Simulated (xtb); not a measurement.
xtb input (GFN2-xTB):

```bash
xtb mol.xyz --gfn 2 --sp --chrg 0 --uhf 1
```
mol.xyz:
```
3

Cu    -0.00000000    -0.00000000    -0.82799153
C      0.00000000     0.00000000     1.07847032
O      0.00000000     0.00000000     2.19261656
```

Output:

```
           -------------------------------------------------
          |                Calculation Setup                |
           -------------------------------------------------

           -------------------------------------------------
          |                 G F N 2 - x T B                 |
           -------------------------------------------------

        Reference                      10.1021/acs.jctc.8b01176
      * Hamiltonian:
        H0-scaling (s, p, d)           1.850000    2.230000    2.230000
        zeta-weighting                 0.500000
      * Dispersion:
        s8                             2.700000
        a1                             0.520000
        a2                             5.000000
        s9                             5.000000
      * Repulsion:
        kExp                           1.500000    1.000000
        rExp                           1.000000
      * Coulomb:
        alpha                          2.000000
        third order                    shell-resolved
        anisotropic                    true
        a3                             3.000000
        a5                             4.000000
        cn-shift                       1.200000
        cn-exp                         4.000000
        max-rad                        5.000000

          ...................................................
          :                      SETUP                      :
          :.................................................:
          :  # basis functions                  18          :
          :  # atomic orbitals                  17          :
          :  # shells                            7          :
          :  # electrons                        21          :
          :  max. iterations                   250          :
          :  Hamiltonian                  GFN2-xTB          :
          :  restarted?                      false          :
          :  GBSA solvation                  false          :
          :  PC potential                    false          :
          :  electronic temp.          300.0000000     K    :
          :  accuracy                    1.0000000          :
          :  -> integral cutoff          0.2500000E+02      :
          :  -> integral neglect         0.1000000E-07      :
          :  -> SCF convergence          0.1000000E-05 Eh   :
          :  -> wf. convergence          0.1000000E-03 e    :
          :  Broyden damping             0.4000000          :
          :  net charge                          0          :
          :  unpaired electrons                  1          :
          ...................................................

 iter      E             dE          RMSdq      gap      omega  full diag
   1     -9.9015908 -0.990159E+01  0.156E+01    0.94       0.0  T
   2     -9.9815504 -0.799596E-01  0.736E+00    0.00       1.0  T
   3    -10.0182665 -0.367161E-01  0.519E+00    0.00       1.0  T
   4    -10.0198126 -0.154606E-02  0.277E+00    0.00       1.0  T
   5    -10.0221172 -0.230465E-02  0.122E+00    0.00       1.0  T
   6    -10.0224774 -0.360163E-03  0.448E-01    0.00       1.0  T
   7    -10.0225584 -0.810671E-04  0.113E-01    0.00       1.0  T
   8    -10.0225644 -0.591423E-05  0.158E-02    0.00       3.6  T
   9    -10.0225644 -0.117944E-08  0.297E-03    0.00      19.4  T
  10    -10.0225644 -0.497186E-08  0.367E-04    0.00     157.4  T
  11    -10.0225644  0.163780E-10  0.207E-04    0.00     279.1  T

   *** convergence criteria satisfied after 11 iterations ***

         #    Occupation            Energy/Eh            Energy/eV
      -------------------------------------------------------------
         1        2.0000           -0.7131305             -19.4053
       ...           ...                  ...                  ...
         5        2.0000           -0.4662552             -12.6874
         6        2.0000           -0.3922065             -10.6725
         7        2.0000           -0.3922065             -10.6725
         8        2.0000           -0.3830556             -10.4235
         9        2.0000           -0.3830556             -10.4235
        10        2.0000           -0.3800392             -10.3414
        11        0.5000           -0.2085923              -5.6761 (HOMO)
        12        0.5000           -0.2085923              -5.6761 (LUMO)
        13                         -0.1924677              -5.2373
        14                         -0.0533543              -1.4518
        15                         -0.0533543              -1.4518
        16                          0.2677441               7.2857
        17                          1.0847966              29.5188
      -------------------------------------------------------------
                  HL-Gap            0.0000000 Eh            0.0000 eV
             Fermi-level           -0.2514540 Eh           -6.8424 eV

 SCC (total)                   0 d,  0 h,  0 min,  0.002 sec
 SCC setup                      ...        0 min,  0.000 sec (  3.976%)
 Dispersion                     ...        0 min,  0.000 sec (  1.633%)
 classical contributions        ...        0 min,  0.000 sec (  0.660%)
 integral evaluation            ...        0 min,  0.000 sec ( 14.460%)
 iterations                     ...        0 min,  0.001 sec ( 57.540%)
 molecular gradient             ...        0 min,  0.000 sec ( 15.661%)
 printout                       ...        0 min,  0.000 sec (  5.675%)

         :::::::::::::::::::::::::::::::::::::::::::::::::::::
         ::                     SUMMARY                     ::
         :::::::::::::::::::::::::::::::::::::::::::::::::::::
         :: total energy              -9.940293604314 Eh    ::
         :: gradient norm              0.299830911586 Eh/a0 ::
         :: HOMO-LUMO gap              0.000000000000 eV    ::
         ::.................................................::
         :: SCC energy               -10.022564371189 Eh    ::
         :: -> isotropic ES            0.013009530886 Eh    ::
         :: -> anisotropic ES          0.004020474172 Eh    ::
         :: -> anisotropic XC         -0.011740774212 Eh    ::
         :: -> dispersion             -0.001044524688 Eh    ::
         :: repulsion energy           0.082270766875 Eh    ::
         :: add. restraining           0.000000000000 Eh    ::
         :: total charge              -0.000000000000 e     ::
         :::::::::::::::::::::::::::::::::::::::::::::::::::::

           -------------------------------------------------
          |                Property Printout                |
           -------------------------------------------------

    * Orbital Energies and Occupations

         #    Occupation            Energy/Eh            Energy/eV
      -------------------------------------------------------------
         1        2.0000           -0.7131305             -19.4053
         2        2.0000           -0.5843803             -15.9018
         3        2.0000           -0.5316115             -14.4659
         4        2.0000           -0.5316115             -14.4659
         5        2.0000           -0.4662552             -12.6874
         6        2.0000           -0.3922065             -10.6725
         7        2.0000           -0.3922065             -10.6725
         8        2.0000           -0.3830556             -10.4235
         9        2.0000           -0.3830556             -10.4235
        10        2.0000           -0.3800392             -10.3414
        11        0.5000           -0.2085923              -5.6761 (HOMO)
        12        0.5000           -0.2085923              -5.6761 (LUMO)
        13                         -0.1924677              -5.2373
        14                         -0.0533543              -1.4518
Note: The following floating-point exceptions are signalling: IEEE_DENORMAL
normal termination of xtb
        15                         -0.0533543              -1.4518
        16                          0.2677441               7.2857
        17                          1.0847966              29.5188
      -------------------------------------------------------------
                  HL-Gap            0.0000000 Eh            0.0000 eV
             Fermi-level           -0.2514540 Eh           -6.8424 eV

     #   Z          covCN         q      C6AA      α(0)
     1  29 Cu       0.868     0.186   147.995    27.809
     2   6 C        1.723     0.027    30.647     8.959
     3   8 O        0.856    -0.213    18.280     5.732

 Mol. C6AA /au·bohr⁶  :        466.944103
 Mol. C8AA /au·bohr⁸  :      24628.360221
 Mol. α(0) /au        :         42.500898

Wiberg/Mayer (AO) data.
largest (>0.10) Wiberg bond orders for each atom

 ---------------------------------------------------------------------------
     #   Z sym  total        # sym  WBO       # sym  WBO       # sym  WBO
 ---------------------------------------------------------------------------
     1  29 Cu   1.100 --     2 C    1.040
     2   6 C    3.115 --     3 O    2.076     1 Cu   1.040
     3   8 O    2.136 --     2 C    2.076
 ---------------------------------------------------------------------------

Topologies differ in total number of bonds
Writing topology from bond orders to xtbtopo.mol

molecular dipole:
                 x           y           z       tot (Debye)
 q only:        0.000       0.000      -1.117
   full:       -0.000      -0.000      -2.146       5.455
molecular quadrupole (traceless):
                xx          xy          yy          xz          yz          zz
 q only:        1.544       0.000       1.544       0.000       0.000      -3.088
  q+dip:       -0.116       0.000      -0.116      -0.000       0.000       0.231
   full:        0.747       0.000       0.747      -0.000       0.000      -1.493

           -------------------------------------------------
          | TOTAL ENERGY               -9.940293604314 Eh   |
          | GRADIENT NORM               0.299830911586 Eh/α |
          | HOMO-LUMO GAP               0.000000000000 eV   |
           -------------------------------------------------

------------------------------------------------------------------------
------------------------------------------------------------------------
 total:
 SCF:
```
